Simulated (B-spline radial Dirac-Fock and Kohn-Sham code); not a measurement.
# The N4-O23O23 Auger spectrum of Cm⁶⁺

System: curium as Cm⁶⁺ in the configuration [Rn] 5f4.

The computed values come from an atomic code on a B-spline grid: relaxed Dirac-Fock hole states (ΔSCF) with Breit and QED corrections and a finite nucleus. The two-hole levels come from diagonalising the Coulomb interaction among the jj configurations; intensities are independent-particle Coulomb rates. Kinetic energies are from the vacuum level. Correlation and solid-state effects are left out. Open outer shells are spectators and are not coupled to the holes.

```
kinetic energy (eV)  J  leading jj holes (weight)  leading LS term (weight)  intensity (%)
              176.5  0                O2O2 (1.00)                ³P0 (0.63)           16.0
              251.9  2                O2O3 (1.00)                ¹D2 (0.69)           63.3
              254.9  1                O2O3 (1.00)                ³P1 (1.00)            1.2
              321.9  0                O3O3 (1.00)                ¹S0 (0.63)            1.1
              327.7  2                O3O3 (1.00)                ³P2 (0.69)           18.4
```

The strongest line, by its leading LS label ¹D2, lies at 251.9 eV. The mean weight of the leading component is 1.00 in jj and 0.73 in LS coupling, so jj labels describe these levels better.
